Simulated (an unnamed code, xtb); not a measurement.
# Isomers of C4H8GeNP in order of energy

4 gas-phase structures of C4H8GeNP, from a drawn sample of its isomers (lower ones may exist). Each was relaxed with GFN2-xTB; where two conformers were screened, the lower at r2SCAN-D4/def2-SVP//GFN2-xTB is listed:

A. `C/[C](=C\C#N)[GeH2][PH2]`, a singlet
B. `C=[C](CC#N)[GeH2][PH2]`, a singlet
C. `C=[C](C)[Ge@H]([PH2])[C]#N`, a singlet
D. `[NH2][Ge]1([PH2])[CH]=CC=[CH]1`, a singlet

Question: Make a reasoned guess at their ranking by r2SCAN-D4/def2-SVP//GFN2-xTB single-point energy.

Answer: Calculated order at r2SCAN-D4/def2-SVP//GFN2-xTB: D (0.0), C (7.3), A (8.6), B (16.1) kcal/mol.

Energies above the lowest of each column, in kcal/mol; the last columns are at r2SCAN-D4/def2-SVP geometries (a dash: not run or not comparable):

```json
{"structure": "D", "GFN2-xTB": "0.3", "HF/STO-3G": "12.9", "r2SCAN-D4/def2-SVP//GFN2-xTB": "0.0", "r2SCAN-D4/def2-SVP": "0.0", "CCSD(T)/def2-SVP + ΔMP2/def2-TZVPP": "0.0"}
{"structure": "C", "GFN2-xTB": "10.4", "HF/STO-3G": "0.0", "r2SCAN-D4/def2-SVP//GFN2-xTB": "7.3", "r2SCAN-D4/def2-SVP": "7.6", "CCSD(T)/def2-SVP + ΔMP2/def2-TZVPP": "3.8"}
{"structure": "A", "GFN2-xTB": "0.0", "HF/STO-3G": "10.5", "r2SCAN-D4/def2-SVP//GFN2-xTB": "8.6", "r2SCAN-D4/def2-SVP": "8.8", "CCSD(T)/def2-SVP + ΔMP2/def2-TZVPP": "11.0"}
{"structure": "B", "GFN2-xTB": "3.9", "HF/STO-3G": "19.0", "r2SCAN-D4/def2-SVP//GFN2-xTB": "16.1", "r2SCAN-D4/def2-SVP": "15.5", "CCSD(T)/def2-SVP + ΔMP2/def2-TZVPP": "–"}
```

CCSD(T)/def2-SVP + ΔMP2/def2-TZVPP puts D lowest of those it was run on; HF/STO-3G picks C. Flexible structures stand in one conformer each, not always the lowest. Frequencies (GFN2-xTB) were run for A, C, D alone. The ΔMP2 step shifts differences by up to 9.1 kcal/mol, which makes them less sure. ΔMP2 is the change of the MP2 energy from the smaller to the larger basis.

Over these structures GFN2-xTB departs from r2SCAN-D4/def2-SVP//GFN2-xTB by 6.0 kcal/mol on average once a common shift is removed. The r2SCAN-D4/def2-SVP//GFN2-xTB energy: about 3.6 s on a shared host (unnamed code, xtb 6.7.1).

Hardware for the timed runs behind this: 2 threads of Intel Xeon at 2.7 GHz. The machines were shared, and the unnamed code was a development build.
